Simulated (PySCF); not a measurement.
**Pauling's electronegativity from computed bond energies: partners of At**

r²SCAN in PySCF with def2-SVP on every atom (core potentials on Rb, At), for the lowest determinant that a PBE0 search found; no spin–orbit coupling. De of At2 is 1.70 eV.

```json
{"B": "F", "De(B₂) (eV)": "1.73", "De(AtB) (eV)": "2.65"}
{"B": "K", "De(B₂) (eV)": "0.41", "De(AtB) (eV)": "3.23"}
{"B": "Rb", "De(B₂) (eV)": "0.31", "De(AtB) (eV)": "3.22"}
```

Problem. With Δ = De(AtB) − [De(At₂) + De(B₂)]/2, give Δ and the electronegativity difference √(Δ/eV).

Solution. 

| B | Δ (eV) | √Δ |
| --- | --- | --- |
| F | 0.94 | 0.97 |
| K | 2.17 | 1.47 |
| Rb | 2.21 | 1.49 |

The rule was made for single bonds and measured bond energies; here it is fed with computed well depths. With the arithmetic mean Δ turns negative when the two homonuclear bonds differ much, as for alkali hydrides.

Closed-shell solutions of metal pairs were not tested for spin polarisation, which can lower them a little. Weak bonds: K2, Rb2. Basis-set superposition, not corrected here, can be much of De in a small basis, most of all at correlated wavefunction levels. Functionals without a dispersion term scatter widely for such bonds, and LDA overbinds them. Spin–orbit coupling is left out, which matters for elements this heavy, above all for dissociation energies.
